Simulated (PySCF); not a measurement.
Finite-field polarisability of Pd(2+) (palladium, charge +2)

[Kr] 4d8, high-spin 3F determinant. All numbers are calculated (PySCF 2.14, scalar relativity by spin-free X2C-1e, in ANO-RCC-VTZP (7s6p4d2f1g, 68 functions)). Frozen: [Kr]. Energy changes in a uniform field (μhartree):

| axis | F (au) | HF | MP2 | CCSD | CCSD(T) |
| --- | --- | --- | --- | --- | --- |
| x | 0.0059 | -98.667 | -102.369 | -101.804 | -102.406 |
| x | 0.0118 | -394.724 | -409.543 | -407.282 | -409.692 |
| y | 0.0059 | -98.667 | -102.369 | -101.804 | -102.406 |
| y | 0.0118 | -394.724 | -409.543 | -407.282 | -409.692 |
| z | 0.0059 | -98.667 | -102.369 | -101.804 | -102.406 |
| z | 0.0118 | -394.724 | -409.543 | -407.282 | -409.692 |

(1) Derive α along x at CCSD(T) from the two fields.

(2) And the mean polarisability at each level?

The basis has no added diffuse functions, which lowers α.

## Answers

(1) With ΔE = −αF²/2 − γF⁴/24, α = −(16 ΔE(F) − ΔE(2F))/(6F²) = 5.883 bohr³.

(2) HF 5.669, MP2 5.881, CCSD 5.849, CCSD(T) 5.883 bohr³.
